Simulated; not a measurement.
Reactions of CH₅ClO₂Si (`CO[SiH](O)Cl`).

Computed with an electronic-structure code on PBE0-D4/def2-TZVP structures; ΔE is electronic, products minus reactants. CBS: MP2 limit from def2 TZ/QZ plus the TZ coupled-cluster correction, frozen cores. This one scheme is used for every species, atoms too. Functionals use def2-TZVPP. No spin–orbit coupling; open shells (•) take unrestricted orbitals. One conformer a species, not always the lowest.

| reaction | PBE-D4 (kJ/mol) |
| --- | --- |
| `CO[SiH](O)Cl` + H• → `CO[Si](O)Cl`• + H₂ | -48 |
| `CO[SiH](O)Cl` + H–F → `CO[SiH](O)F` + HCl | -40 |
| `CO[SiH](O)Cl` + `O[SiH](O)S` → `O[SiH](O)S[SiH](O)Cl` + CH₃OH | 27 |
| `CO[SiH](O)Cl` + `F[SiH3]` → `O[SiH](Cl)[SiH2]F` + CH₃OH | 110 |
| `CO[SiH](O)Cl` + NH₃ → `CO[SiH](N)O` + HCl | 49 |

(1) Give the CCSD(T)/CBS values in the same order. (An estimate is asked.)

Largest T1 diagnostic: 0.013, for `CO[Si](O)Cl`•.

Answers

(1) The program gave: -34, -47, 41, 137, 45 kJ/mol.

Wall times of runs on species here: PBE0-D4/def2-TZVP relaxation (13 runs), 0.15 to 70 s each. They ran on 2 to 4 threads of various AMD EPYC, Arm Neoverse and Intel Xeon processors (where recorded), plus one NVIDIA H100 GPU for 3 of the runs. Some shared hosts and GPUs; development build.
